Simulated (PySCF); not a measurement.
Highest harmonic wavenumber (cm⁻¹) of eight halogen compounds: PBE-D3(BJ) beside PBE0-D3(BJ), computed with PySCF for isolated molecules in the bases named; differences from unrounded values. The eight are the first of their class met in an unordered collection, after screening for sound electronic states; none was chosen by its value. Each level has its own optimised geometry.

```tsv
molecule	basis	PBE0-D3(BJ)	PBE-D3(BJ)	difference
2-fluorocyclopent-2-en-1-one (C₅H₅FO), SMILES O=C1C(F)=CCC1	def2-SVP	3242	3149	-93
C₅H₇F, SMILES C(/C=C(/C)F)=C	def2-SVP	3269	3177	-93
2-bromobuta-1,3-diene (C₄H₅Br), SMILES C=CC(=C)Br	def2-SVP	3292	(withheld)	(withheld)
1,1-difluoro-2-methylprop-1-ene (C4H6F2), SMILES CC(C)=C(F)F	def2-SVP	3181	3089	-92
C₂BrCl₂F, SMILES C(/Cl)(Br)=C(\F)Cl	def2-SVP	1733	1645	-88
2-fluoropenta-1,4-diene (C5H7F), SMILES FC(CC=C)=C	def2-SVP	3308	3216	-92
C3H3F3, SMILES FC(C(F)F)=C	def2-SVP	3322	(withheld)	(withheld)
C5H5F, SMILES C(=C(F)C=C)=C	def2-SVP	3289	(withheld)	(withheld)
```

Q: Some entries are withheld; supply them. (Estimate from the structure and the level; the computed values follow.)

A: 
- C3H3F3, SMILES FC(C(F)F)=C, PBE-D3(BJ): 3229
- C3H3F3, SMILES FC(C(F)F)=C, difference: -93
- 2-bromobuta-1,3-diene (C₄H₅Br), SMILES C=CC(=C)Br, PBE-D3(BJ): 3200
- 2-bromobuta-1,3-diene (C₄H₅Br), SMILES C=CC(=C)Br, difference: -92
- C5H5F, SMILES C(=C(F)C=C)=C, PBE-D3(BJ): 3197
- C5H5F, SMILES C(=C(F)C=C)=C, difference: -92

PBE-D3(BJ) lies below PBE0-D3(BJ) in 8 and above it in 0 of the eight; the mean signed difference is -92 and the largest -93 cm⁻¹.
